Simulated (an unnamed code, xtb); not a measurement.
One start relaxed at several levels (xtb for GFN2-xTB, else the unnamed code in def2-TZVP; the unnamed code runs restricted): H6S2Si2 (intended: SMILES [SiH3]S[SiH2]S), H9 moved onto Si1.

```xyz
10

Si    -0.1501     1.1093    -0.6662
S      1.2850    -0.4302    -1.1012
Si     0.8819    -1.5124     0.7135
S     -0.9698    -2.5877     0.5425
H     -1.5109     0.5559    -0.7177
H      0.1104     1.6802     0.6639
H     -0.0354     2.1732    -1.6746
H      0.8304    -0.5985     1.8649
H      1.2932     1.0401    -0.3963
H     -1.7347    -1.4300     0.7713
```
Charge 0, spin multiplicity 1.

Bonds are judged by distance (1.2 times the sum of covalent radii, 1.32 for bridging hydrogen, 1.5 where pieces are held stiffly; atoms across a flat four-ring of two O, N, S or halogen bridges, and doubly bridged s-block atoms, are not joined).

```tsv
level	first stationary point	lowering from it (kcal/mol)	final structure	point group	S–Si bonds (Å)	Si–H bonds (Å)	S–H bonds (Å)	lowest mode (cm⁻¹)	rough cost (core-s, shared machine)
GFN2-xTB	very flat minimum (lowest mode 15 cm⁻¹; its symmetry is not resolved)	0.0	complex of H4Si + H2S2Si (closest contact Si···H 3.0 Å), S=[SiH]S.[SiH4]	C1	1.982 to 2.139	1.445 to 1.469	1.324	15	-
PBE	very flat minimum (lowest mode 18 cm⁻¹; its symmetry is not resolved)	0.0	lost Si–H; formed S–H (bonds: 2 H–S, 4 H–Si, 3 S–Si)	C1	2.186 to 2.548	1.487 to 1.540	1.355 to 1.358	18	400
PBE0	minimum	0.0	lost Si–H; formed S–H (bonds: 2 H–S, 4 H–Si, 3 S–Si)	C1	___	___	___	20	700
```

Question: Estimate the withheld PBE0 entries.

Answer: 
- PBE0, S–Si bonds (Å): 2.171 to 2.521
- PBE0, Si–H bonds (Å): 1.478 to 1.527
- PBE0, S–H bonds (Å): 1.343 to 1.346

GFN2-xTB: Another start of this set ends 23.7 kcal/mol lower at this level (the intended structure, SMILES [SiH3]S[SiH2]S; C1).
GFN2-xTB: Distances between the pieces and their soft modes are only loosely converged.
PBE: Another start of this set ends 44.8 kcal/mol lower at this level (the intended structure, SMILES [SiH3]S[SiH2]S; C1).
PBE0: Another start of this set ends 48.7 kcal/mol lower at this level (the intended structure, SMILES [SiH3]S[SiH2]S; C1).
